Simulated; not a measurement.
Series [M(CO)6]n isoelectronic: vertical EA (eV) at several levels, gas phase, relaxed structures. Core potentials for Mo, W in the def2 sets, no spin–orbit coupling. Singlets are spin-restricted. Sets without diffuse functions give affinities that are too small. Names give formal oxidation states. The structures are stationary points that may keep the symmetry of their start. Remarks come from the PBE and PBE0 runs and from stability tests at other levels; not every state was tested. A HOMO above zero means that the electron is unbound at that level and held by the basis, or that self-interaction error raises the level; the energy of removing that electron tells which. HOMO above LUMO (over both spins in singlets and doublets, within one spin in higher multiplets; at PBE or PBE0), or a gap under 0.15 eV within one spin, warns that the state may not be the lowest or that an electron is smeared out.

| species | state | geometry | r2SCAN-D4/def2-TZVP | PBE0-D4/def2-TZVP | remarks |
| --- | --- | --- | --- | --- | --- |
| W(CO)6 (WC6O6) | singlet to doublet | r2SCAN-D4/def2-SVP | 0.66 | 0.53 | HOMO above zero (-1 doublet), gap within one spin near zero at PBE or PBE0 (-1 doublet) |
| Mo(CO)6 (MoC6O6) | singlet to doublet | PBE-D4/def2-SVP | 0.66 | 0.51 | HOMO above zero (-1 doublet), gap within one spin near zero at PBE or PBE0 (-1 doublet) |
| Cr(CO)6 (CrC6O6) | singlet to doublet | PBE-D4/def2-SVP | 0.20 | 0.04 | restricted SCF unstable in HF, HOMO above zero (-1 doublet), gap within one spin near zero at PBE or PBE0 (-1 doublet) |

Question: Estimate the column for PBE-D4/def2-TZVP.

Answer: W(CO)6 (WC6O6) 0.67; Mo(CO)6 (MoC6O6) 0.68; Cr(CO)6 (CrC6O6) 0.24.

Over the 3 species that have every level, the mean is 0.53 at PBE-D4/def2-TZVP, 0.51 at r2SCAN-D4/def2-TZVP, 0.36 at PBE0-D4/def2-TZVP.

Wall times with 13 atoms in the input: r2SCAN-D4/def2-SVP relaxation, 12 s; PBE-D4/def2-SVP relaxation (2 runs), 13 to 14 s each; PBE-D4/def2-TZVP single point (12 runs), 6.5 to 66 s each; r2SCAN-D4/def2-TZVP single point (12 runs), 13 s to 2.3 min each; PBE0-D4/def2-TZVP single point (12 runs), 13 s to 5.2 min each. They ran on 4 threads of various Arm Neoverse and Intel Xeon processors. This isn't a like-for-like benchmark. The hosts were shared with other jobs. The program was a development build.
